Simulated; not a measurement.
Consider the substitution at a C–S bond: `CSB(F)Cl` + `CSCO` → `COCSC` + `FB(S)Cl`.

Calculated with an electronic-structure code (gas phase, PBE0-D4/def2-TZVP geometries, no zero-point term in ΔE). CBS: MP2 limit from def2 TZ/QZ plus the TZ coupled-cluster correction, frozen cores. Functionals use def2-TZVPP. HSE06 is defined as in plane-wave codes. Each species was taken in one conformer, which may not be the lowest.

Problem. Is it downhill or uphill in electronic energy at CCSD(T)/CBS, and by how much? (Best estimate.)

Solution. The calculation gave: Uphill: ΔE = +8.7 kcal/mol.

Problem. What do these levels give: HSE06-D4, ωB97M-V, PBE, CAM-B3LYP, CCSD/def2-SVP, SCS-MP2/def2-TZVPP? (An estimate is asked.)

Solution. The program gave: HSE06-D4 8.6, ωB97M-V 8.0, PBE 8.6, CAM-B3LYP 7.1, CCSD/def2-SVP 3.3, SCS-MP2/def2-TZVPP 7.8 kcal/mol.

Largest T1 diagnostic among the species: 0.012.

Leaving LDA and LC-ωPBE aside and taking each functional with its dispersion term where it has one, the values, not all of them listed here, spread over 1.7 kcal/mol, from CAM-B3LYP-D4 to PBE-QIDH. LDA lies −1.4 kcal/mol from PBE without D4. At CCSD(T), def2-SVP lies −5.4 kcal/mol from the extrapolated value and def2-TZVPP −1.3 kcal/mol.

Wall-clock times of runs on species here (5 to 13 atoms): LC-wPBE/def2-TZVPP single point (2 runs), 2.7 to 3 s each; PBE0-D4/def2-TZVP vibrational analysis (4 runs), 40 s to 3.5 min each. They ran on 2 to 4 threads of AMD EPYC 7B13 or Arm Neoverse V1 (where recorded). Some hosts were shared, so the times are rough. The program was a development build.
